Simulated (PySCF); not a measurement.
B(H)(Me)2(HNMe2) (C₄H₁₄BN), SMILES CBC.CNC (of its parts, which are bonded in the computed structure), neutral, multiplicity 1. Atoms are numbered in the order given.

```xyz
20

B      0.8591     0.4372     0.1229
H      1.9192    -0.1528    -0.1188
C      0.8438     1.0314     1.6281
H      1.6869     1.7331     1.7409
H      0.9821     0.2679     2.4176
H     -0.0652     1.6075     1.8823
C      0.4759     1.5113    -1.0214
H      1.2564     2.2904    -1.0345
H     -0.4762     2.0428    -0.8382
H      0.4392     1.1091    -2.0495
C     -0.1054    -1.6517    -1.1215
N     -0.2283    -0.8359     0.0897
C     -1.6178    -0.4420     0.3432
H     -0.7552    -2.5398    -1.0730
H     -0.3904    -1.0436    -1.9893
H      0.9422    -1.9528    -1.2407
H      0.0867    -1.4001     0.8808
H     -2.2767    -1.3221     0.4068
H     -1.9577     0.2046    -0.4756
H     -1.6683     0.1275     1.2785
```

The structure is a stationary point at PBE0-D3(BJ)/def2-SVP.

Computed with PySCF with PBE0-D3(BJ)/def2-SVP.

Harmonic, unscaled wavenumbers; measured fundamentals usually lie a few per cent lower.

```tsv
mode	ν (cm⁻¹)	IR (km/mol)	moving atoms (share of kinetic energy)
1	54	0.2	C 56 %, H 43 %
2	194	0.1	H 96 %
3	214	0.3	H 82 %, C 15 %
4	224	0.4	H 86 %, C 12 %
5	235	0.2	H 77 %, C 22 %
6	247	0.7	H 54 %, C 40 %
7	257	0.9	H 53 %, C 44 %
8	285	1.5	C 44 %, H 44 %
9	374	1.8	C 44 %, H 37 %, B 15 %
10	427	3.2	H 41 %, C 29 %, B 17 %, N 13 %
11	473	1.1	H 43 %, N 28 %, C 16 %, B 13 %
12	573	15.9	N 34 %, H 30 %, B 23 %, C 13 %
13	748	1.2	H 89 %, C 11 %
14	770	6.6	H 44 %, C 40 %, B 16 %
15	773	1.1	H 71 %, C 26 %
16	901	4.1	H 65 %, C 19 %, B 16 %
17	945	61.9	H 41 %, C 32 %, B 15 %, N 13 %
18	958	18.6	H 47 %, C 31 %, B 12 %, N 10 %
19	1018	27.3	H 57 %, B 24 %, C 18 %
20	1035	11.2	H 79 %, C 15 %
21	1060	63.0	H 81 %, C 10 %
22	1075	3.3	H 70 %, C 25 %
23	1118	36.7	H 66 %, B 16 %, C 11 %
24	1183	36.7	H 56 %, B 33 %
25	1209	24.0	H 38 %, N 37 %, C 22 %
26	1248	2.0	H 50 %, N 27 %, C 22 %
27	1284	16.1	H 69 %, C 16 %, N 14 %
28	1311	29.3	H 74 %, C 23 %
29	1315	52.7	H 66 %, C 25 %, B 8 %
30	1414	2.4	H 85 %, C 14 %
31	1432	0.8	H 86 %, C 9 %
32	1436	0.9	H 95 %
33	1442	4.7	H 85 %, C 15 %
34	1448	3.7	H 93 %
35	1453	7.5	H 95 %
36	1461	1.3	H 93 %
37	1471	6.1	H 97 %
38	1476	9.8	H 95 %
39	1481	15.0	H 92 %
40	1487	27.2	H 96 %
41	2383	231.3	H 92 %, B 8 %
42	3009	37.4	H 96 %
43	3021	23.1	H 97 %
44	3064	15.8	H 97 %
45	3069	40.4	H 97 %
46	3082	48.0	H 91 %, C 9 %
47	3097	51.5	H 91 %, C 9 %
48	3120	7.1	H 91 %, C 9 %
49	3123	44.2	H 91 %, C 9 %
50	3172	14.2	H 91 %, C 9 %
51	3172	0.8	H 91 %, C 9 %
52	3206	1.9	H 90 %, C 10 %
53	3208	1.5	H 90 %, C 10 %
54	3526	18.8	H 93 %
```
